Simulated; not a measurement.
The structure below was handed to an optimiser as a first guess. C3H6Cl (intended: SMILES C[C](C)Cl), reference geometry (rough xTB geometry).

```xyz
10

C     -1.2600     0.1183    -0.3856
C     -0.0754    -0.3259     0.3886
C      1.3211    -0.0034     0.0039
Cl    -0.3407    -0.7390     2.0338
H     -1.5841     1.1295    -0.0992
H     -1.0236     0.1312    -1.4469
H     -2.1042    -0.5517    -0.2154
H      1.9803    -0.8557     0.1827
H      1.7224     0.8355     0.5869
H      1.3641     0.2611    -1.0487
```
Charge 0, spin multiplicity 2.

Question: What does the optimisation end at, by PBE-D3(BJ)/def2-TZVP, unrestricted?

Answer: After 8 energy evaluations the energy has fallen by 0.63 kcal/mol and the intended bonds are there. The end point (Cs): minimum.

Final geometry:
Bonds (Å): C1–C2 1.485, C1–H5 1.110, C1–H6 1.100, C1–H7 1.099, C2–C3 1.485, C2–Cl4 1.737, C3–H8 1.099, C3–H9 1.110, C3–H10 1.100; angles (°): C2–C1–H5 112.1, C2–C1–H6 110.1, C2–C1–H7 111.6, H5–C1–H6 107.2, H5–C1–H7 107.0, H6–C1–H7 108.7, C1–C2–C3 123.0, C1–C2–Cl4 116.1, C3–C2–Cl4 116.1, C2–C3–H8 111.6, C2–C3–H9 112.1, C2–C3–H10 110.1, H8–C3–H9 107.0, H8–C3–H10 108.7, H9–C3–H10 107.2.

At the end point <S²> = 0.75. Bonds are judged by distance (1.2 times the sum of covalent radii, 1.32 for bridging hydrogen, 1.5 where pieces are held stiffly; atoms across a flat four-ring of two O, N, S or halogen bridges, and doubly bridged s-block atoms, are not joined).
